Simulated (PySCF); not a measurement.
Match the calculated data to a structure.

All candidates are C7H10.

| technique | computed result |
| --- | --- |
| Rotational structure | rotational constants A, B, C: 4.855, 2.382, 1.646 GHz [PBE0-D3(BJ)/def2-SVP] |
| 13C NMR | chemical shifts (computed TMS as zero) by class: 141.6 (1 C), 135.1 (1 C), 134.8 (1 C), 129.2 (1 C), 32.8 (1 C), 29.6 (1 C), 25.6 (1 C) ppm [GIAO CAM-B3LYP/pcSseg-1] |
| Dipole | 0.23 D [wB97X-D/def2-SVPD] |
| Couplings | largest of the computed one-bond spin–spin couplings (means over like bonds): 13C–1H +165.0, 13C–1H +164.7, 13C–1H +162.2, 13C–1H +132.1 (×3), 13C–1H +132.1 (×2), 13C–1H +131.2 (×2), 13C–13C +78.9, 13C–13C +76.6 Hz [B3LYP/pcJ-1, spin–dipole term left out] |
| 1H NMR | chemical shifts (computed TMS as zero) by class: 5.77 (1 H), 5.77 (1 H), 5.54 (1 H), 2.66 (2 H), 2.43 (2 H), 1.65 (3 H) ppm [GIAO CAM-B3LYP/pcSseg-1] |
| XPS | C1s 289.7, C1s 290.0, C1s 290.0, C1s 290.1, C1s 290.6, C1s 290.6, C1s 290.6 eV [ΔSCF SCAN, pcX-2 on the ionised atom, pcseg-1 elsewhere, spin-free X2C] |

The electronic properties come from PySCF, for the isolated species, density fitting. Levels stand in brackets. Isolated species at its PBE0-D3(BJ)/def2-SVP geometry, gas phase. NMR values are class means; diastereotopic atoms form classes of their own.

Question: Which candidate is it?
A. `CC1=CCC=CC1`
B. `C=CC(C=C)C=C`
C. `C=C1CC/C1=C/C`
D. `C1=C[C@H]2CC[C@@H]1C2`

Answer: A. It is `CC1=CCC=CC1`. Numbering: `[CH3:1][C:2]1=[CH:3][CH2:4][CH:5]=[CH:6][CH2:7]1`. Its formula, C7H10, gives 3 degrees of unsaturation: 1 ring and 2 π bonds in the structure found. 7 carbons fall into 7 classes; from least to most shielded: fully substituted alkene carbon [C2] (141.6 ppm), alkene CH carbon [C5] (135.1 ppm), alkene CH carbon [C6] (134.8 ppm), alkene CH carbon [C3] (129.2 ppm), allylic carbon [C7] (32.8 ppm), allylic carbon [C4] (29.6 ppm), allylic carbon [C1] (25.6 ppm). Hydrogen classes from least to most shielded: 1 H on an alkene CH carbon, C6 (5.77 ppm), 1 H on an alkene CH carbon, C5 (5.77 ppm), 1 H on an alkene CH carbon, C3 (5.54 ppm), 2 H on an allylic carbon, C4 (2.66 ppm), 2 H on an allylic carbon, C7 (2.43 ppm), 3 H on an allylic carbon, C1 (1.65 ppm). The couplings run between: +165.0 Hz, alkene CH carbon [C5] and its hydrogen; +164.7 Hz, alkene CH carbon [C6] and its hydrogen; +162.2 Hz, alkene CH carbon [C3] and its hydrogen; +132.1 Hz, allylic carbon [C1] and its hydrogen (with 2 like pairs); +132.1 Hz, allylic carbon [C4] and its hydrogen (with 1 like pair); +131.2 Hz, allylic carbon [C7] and its hydrogen (with 1 like pair); +78.9 Hz, fully substituted alkene carbon [C2] and alkene CH carbon [C3]; +76.6 Hz, alkene CH carbon [C5] and alkene CH carbon [C6]. The core levels belong to: C1s 289.7 eV, alkene CH carbon [C3]; C1s 290.0 eV, alkene CH carbon [C5]; C1s 290.0 eV, alkene CH carbon [C6]; C1s 290.1 eV, fully substituted alkene carbon [C2]; C1s 290.6 eV, allylic carbon [C1]; C1s 290.6 eV, allylic carbon [C4]; C1s 290.6 eV, allylic carbon [C7]. The optimised geometry has point group Cs and is an asymmetric top.

The others, at the same levels:
- `C=C1CC/C1=C/C` fails: its computed 13C shifts are 160.4 (1 C), 148.9 (1 C), 132.3 (1 C), 116.1 (1 C), 28.4 (1 C), 27.7 (1 C), 16.3 (1 C) ppm, rotational constant A is 4.139 GHz (against 4.855 GHz) and smallest rotational constant is 1.496 GHz (against 1.646 GHz).
- `C1=C[C@H]2CC[C@@H]1C2` fails: its computed core binding energies are C1s 289.8 (×2), C1s 290.3, C1s 290.3 (×2), C1s 290.4 (×2) eV, rotational constant A is 3.957 GHz (against 4.855 GHz) and smallest rotational constant is 3.032 GHz (against 1.646 GHz).
- `C=CC(C=C)C=C` fails: its computed core binding energies are C1s 290.1 (×3), C1s 290.4 (×3), C1s 290.9 eV, rotational constant A is 3.062 GHz (against 4.855 GHz) and smallest rotational constant is 1.389 GHz (against 1.646 GHz).

Each candidate is one conformer, not necessarily the lowest. The conformers computed, where there is a choice (atom-mapped SMILES and torsion angles):
- `[CH2:1]=[CH:2][CH:3]([CH:4]=[CH2:5])[CH:6]=[CH2:7]`: C1–C2–C3–C4 116°, C2–C3–C4–C5 132°, C2–C3–C6–C7 122°

The conformers of `C1=C[C@H]2CC[C@@H]1C2` aren't listed.

Cost: 11 timed runs behind this (inputs of 17 atoms) took 24 s to 1.9 min of wall time each (median 43 s), on one thread (processor not recorded). For example: CAM-B3LYP/pcSseg-1 NMR shielding (2 runs), 24 to 25 s each; PBE0-D3(BJ)/def2-SVP geometry optimisation (4 runs), 33 to 43 s each; B3LYP/pcJ-1 indirect spin-spin coupling, 66 s; TDDFT wB97X-D/def2-SVPD, 1.9 min. Each time covers all that its run computed.
